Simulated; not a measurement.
Noncovalent pair: C2H2 (SMILES C#C) (first 4 atoms) with H4OSi (SMILES O[SiH3]); geometry from B3LYP-D3(BJ)/def2-TZVP.
(charge 0, multiplicity 1):
```xyz
10

C      0.135     0.803     0.537
C      0.225    -0.389     0.456
H      0.058     1.861     0.606
H      0.309    -1.446     0.381
O     -1.087    -0.082     3.467
Si     0.205    -0.029     4.490
H     -0.897    -0.010     2.523
H      1.160    -1.137     4.234
H     -0.343    -0.154     5.856
H      0.953     1.248     4.370
```

Interaction energies are E(AB) − E(A) − E(B) at the monomers' geometry in the complex; basis-set methods are counterpoise corrected.

Cores are frozen in the correlated methods. CBS(a, b) extrapolates the correlation energy as X⁻³ and adds the Hartree–Fock energy of set b.

Programs: an electronic-structure code. Each number belongs to the level named beside it.

The comparison value is -3.53 kcal/mol (MP2/CBS(aug-cc-pV(D+d)Z, aug-cc-pV(T+d)Z) + ΔCCSD(T)/aug-cc-pV(D+d)Z). It is a level with limits of its own, not the exact answer.

Problem. Order these levels by how close they come to the comparison value for the interaction energy, closest first: B2PLYP/def2-TZVPPD, wB97M-V/def2-TZVPPD, PBE/def2-TZVPPD. Give each level's value less the comparison value.

Solution. wB97M-V/def2-TZVPPD (-0.15 kcal/mol), PBE/def2-TZVPPD (0.53 kcal/mol), B2PLYP/def2-TZVPPD (0.94 kcal/mol)
